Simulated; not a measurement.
Results of a calculation; reference values are marked as such.
Question: These are the eigenvalues of the occupied orbitals of an atom or ion with whole-number occupations (hartree). Code: a radial shooting solver on a logarithmic mesh with Libxc functionals. Model: Dirac Kohn-Sham, LDA (Slater exchange, Perdew-Wang correlation), spin-unpolarised, spherical densities, finite nucleus; Fermi nuclear charge, rms radius of each element as measured or else 0.836 A^(1/3) + 0.57 fm.

| orbital | eigenvalue |
|---|---|
| 1s1/2 | -3713.078 |
| 2s1/2 | -679.1092 |
| 2p1/2 | -654.2934 |
| 2p3/2 | -547.5097 |
| 3s1/2 | -167.8449 |
| 3p1/2 | -156.4510 |
| 3p3/2 | -132.2264 |
| 3d3/2 | -113.5664 |
| 3d5/2 | -108.5133 |
| 4s1/2 | -40.93451 |
| 4p1/2 | -35.87479 |
| 4p3/2 | -29.73652 |
| 4d3/2 | -21.50582 |
| 4d5/2 | -20.36319 |
| 4f5/2 | -9.59103 |
| 4f7/2 | -9.31074 |
| 5s1/2 | -8.59162 |
| 5p1/2 | -6.72328 |
| 5p3/2 | -5.39460 |
| 5d3/2 | -2.68392 |
| 5d5/2 | -2.49777 |
| 6p1/2 | -0.91968 |
| 6p3/2 | -0.71248 |
| 7s1/2 | -0.19210 |
| 7p1/2 | -0.09590 |

Which element is it, and in what charge state? The configuration may be excited. Open shells, if any, fill j = l - 1/2 first.

Answer: Z = 87, francium, charge 0: Fr in [Xe] 4f14 5d10 6p6 7s1 7p2. The list shows which subshells hold electrons but not how many an open one holds; the 1s level, -3713.1 hartree, gives Z - s = 86.2 by -(Z - s)^2/2, which with screening and relativity narrows Z to a few neighbours, and the depths of the outer levels then fix element, charge and occupations together.

Timing: the run behind this needed 0.17 s on one thread (processor not recorded).
